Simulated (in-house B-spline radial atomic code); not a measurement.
Whole-atom quantities along the 63-electron series, configuration 1s2 2s2 2p6 3s2 3p6 3d10 4s2 4p6 4d10 4f14 5s2 5p1/2(1). Breit and QED terms are first order and not part of the total energy; the density at the nucleus is averaged over the nuclear charge. Computed with an all-electron radial atomic-structure program (B-spline basis): Dirac-Hartree-Fock, jj configuration that fills j = l - 1/2 first, finite nuclei.

For ions that NIST doesn't list, the configuration is carried over from the isoelectronic series.

```csv
ion,Z,E/Z² (Eh),Σ<r²> (bohr²),n(0)/Z³ (bohr⁻³),Lamb diamagnetic shielding (ppm),repulsion over attraction,Breit energy (eV),vacuum polarisation (eV)
Hs45+,108,-3.5777,3.5211,16.376,18013.4,0.093146,1795.77,-606.06
Mt46+,109,-3.5984,3.4162,17.265,18361.4,0.091864,1861.24,-646.82
Ds47+,110,-3.6195,3.3155,18.265,18719.9,0.090579,1928.97,-690.83
Rg48+,111,-3.641,3.2188,19.427,19090.5,0.089289,1999.14,-738.66
Cn49+,112,?,?,?,?,?,?,?
Fl51+,114,?,?,?,?,?,?,?
Mc52+,115,-3.7303,2.8685,24.845,20690.7,0.084135,2305.19,-968.19
Lv53+,116,?,?,?,?,?,?,?
Ts54+,117,-3.7775,2.7125,28.215,21574.3,0.08155,2475.38,-1111.43
Og55+,118,-3.8018,2.6387,30.133,22040.8,0.080252,2565.35,-1191.95
```

(1) Fill in the row of Cn49+.

(2) Fill in the row of Fl51+.

(3) Fill in the row of Lv53+.

(4) With what power of Z does the column «Σ<r²> (bohr²)» change over this range?

## Answers

(1) E/Z² (Eh): -3.6627; Σ<r²> (bohr²): 3.126; n(0)/Z³ (bohr⁻³): 20.617; Lamb diamagnetic shielding (ppm): 19471.4; repulsion over attraction: 0.088003; Breit energy (eV): 2071.68; vacuum polarisation (eV): -789.73.

(2) E/Z² (Eh): -3.7073; Σ<r²> (bohr²): 2.951; n(0)/Z³ (bohr⁻³): 23.292; Lamb diamagnetic shielding (ppm): 20270.3; repulsion over attraction: 0.085429; Breit energy (eV): 2224.54; vacuum polarisation (eV): -903.95.

(3) E/Z² (Eh): -3.7536; Σ<r²> (bohr²): 2.789; n(0)/Z³ (bohr⁻³): 26.439; Lamb diamagnetic shielding (ppm): 21124.3; repulsion over attraction: 0.082846; Breit energy (eV): 2388.7; vacuum polarisation (eV): -1036.89.

(4) A fit of the logarithm of its size against log Z from Z = 108 to 118 has slope -3.26. Unscreened non-relativistic hydrogenic orbitals would give -2.

Time and hardware: 10 timed runs behind this took 0.59 to 2.1 s of wall time each (median 0.82 s), on one thread (processor not recorded).
